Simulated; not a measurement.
Isolated molecules relaxed with PBE0-D4/def2-TZVP; ΔE leaves out vibrations. CCSD(T)/CBS adds triple-zeta CCSD(T) − MP2 to the extrapolated MP2 energy (def2 sets, frozen cores). Functionals use def2-TZVPP. B3LYP here is the variant with VWN-RPA as its local correlation; programs differ in this. For Ga, Ge outer-core shells are correlated without core-valence functions, which leaves a few kJ/mol of doubt a bond. Scalar relativity is left out up to krypton. Each species was taken in one conformer, which may not be the lowest.

Reaction (formal exchange of groups at the Al–O bond): `[AlH2][O][GaH][CH]=S` + `[CH3][GeH2][CH3]` → `[CH3][GeH2][CH2][AlH2]` + `[OH][GaH][CH]=S`

```csv
level,ΔE (kJ/mol),difference from CCSD(T)/CBS
PBE-D4,129.2,-16.0
r2SCAN-D4,142.4,-2.8
PBE0-D4,134.7,-10.5
B3LYP-D4,154.1,8.9
ωB97X-V,147.5,2.3
ωB97M-V,144.3,-0.9
B2PLYP,158.0,12.8
PBE,131.9,-13.3
r2SCAN,143.0,-2.2
PBE0,137.0,-8.2
B3LYP,158.5,13.3
HF/def2-TZVPP,180.5,35.3
MP2/def2-TZVPP,151.3,6.1
SCS-MP2/def2-TZVPP,157.8,12.6
CCSD/def2-TZVPP,154.2,9.0
CCSD(T)/def2-TZVPP,149.3,4.1
HF/def2-QZVPP,181.7,36.5
MP2/def2-QZVPP,149.3,4.1
SCS-MP2/def2-QZVPP,156.2,11.0
HF/CBS(def2),181.8,36.6
MP2/CBS(def2),147.2,2.0
CCSD/CBS(def2),150.1,4.9
CCSD(T)/CBS,145.2,0
```

Largest T1 diagnostic among the species: 0.016.

In def2-TZVPP, CCSD(T) changes the Hartree–Fock value by −31.2 kJ/mol (the triples alone add −4.8 kJ/mol) and MP2 changes it by −29.3 kJ/mol. From PBE to PBE0 (25 % exact exchange), in def2-TZVPP and without D4, ΔE moves by +5.1 kJ/mol.

CCSD(T)/CBS has its own doubt, a few kJ/mol and more with outer-core shells, so smaller differences from it don't rank the levels.

Wall-clock times of runs on species here (7 to 13 atoms): PBE-D4/def2-TZVPP single point (4 runs), 3.1 to 3.9 s each; B97M-V/def2-TZVPP single point (3 runs), 8 to 12 s each; MP2/def2-QZVPP single point (3 runs), 26 to 32 s each; PBE0-D4/def2-TZVP vibrational analysis (3 runs), 87 s to 4.2 min each. They ran on 2 to 4 threads of Arm Neoverse V1 or Intel Xeon Platinum 8488C (where recorded). Some hosts were shared with other jobs. The program was a development build.
